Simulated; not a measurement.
Reactions of `[F][Zn][CH2]BCl`.

Program: an electronic-structure code. Geometries: PBE0-D4/def2-TZVP. ΔE: electronic, gas phase. CCSD(T)/CBS adds triple-zeta CCSD(T) − MP2 to the extrapolated MP2 energy (def2 sets, frozen cores). This one scheme is used for every species. DFT in def2-TZVPP. For Ge outer-core shells are correlated without core-valence functions, which leaves a few kJ/mol of doubt a bond. Scalar relativity is left out up to krypton. Each species was taken in one conformer, which may not be the lowest.

| reaction | r2SCAN-D4 (kJ/mol) | CCSD/CBS(def2) (kJ/mol) | B2PLYP (kJ/mol) | PBE-D4 (kJ/mol) |
| --- | --- | --- | --- | --- |
| `[F][Zn][CH2]BCl` + CH₃OH → `O[CH2][Zn][F]` + `CBCl` | 50 | 57 | 52 | 45 |
| `[F][Zn][CH2]BCl` + `[OH][GeH]1[CH2][SiH2]1` → `[F][Zn][GeH]1[CH2][SiH2]1` + `OCBCl` | 58 | 57 | 61 | 49 |
| `[F][Zn][CH2]BCl` + HCl → `ClBCl` + `[CH3][Zn][F]` | -53 | -48 | -54 | -53 |
| `[F][Zn][CH2]BCl` + CH₃OH → `[CH3][Zn][F]` + `OCBCl` | 27 | 32 | 30 | 24 |
| `[F][Zn][CH2]BCl` + `O[SiH3]` → `[F][Zn][O][SiH3]` + `CBCl` | -20 | -31 | -26 | -10 |
| `[F][Zn][CH2]BCl` + NH₃ → `N[CH2][Zn][F]` + `BCl` | 152 | 147 | 144 | 145 |
| `[F][Zn][CH2]BCl` + HCl → `ClBCCl` + `[F][ZnH]` | 90 | 96 | 91 | 87 |
| `[F][Zn][CH2]BCl` + `B[SiH](N)F` → `B[SiH](F)BCl` + `N[CH2][Zn][F]` | 230 | 235 | 234 | 211 |
| `[F][Zn][CH2]BCl` + NH₃ → `NBCl` + `[CH3][Zn][F]` | -100 | -97 | -103 | -99 |
| `[F][Zn][CH2]BCl` + `[AlH2][SiH3]` → `[AlH2][BH]Cl` + `[F][Zn][CH2][SiH3]` | 76 | 67 | 70 | 77 |

**Question.** Give the CCSD(T)/CBS values in the same order. (An estimate is asked.)

**Answer.** The calculation gave: 58, 58, -48, 32, -27, 149, 96, 234, -95, 68 kJ/mol.

Largest T1 diagnostic: 0.018, for `[F][ZnH]`.

Wall-clock times of runs on species here (2 to 10 atoms): PBE-D4/def2-TZVPP single point (23 runs), 0.25 to 2.8 s each on 2 to 4 threads, plus one NVIDIA H100 GPU for one of the runs; PBE0-D4/def2-TZVP vibrational analysis (19 runs), 1.5 s to 1.7 min each on 2 to 4 threads, plus one NVIDIA H100 GPU for one of the runs. They ran on various AMD EPYC, Arm Neoverse and Intel Xeon processors (where recorded). Some hosts and some GPUs were shared, and the program was a development build.
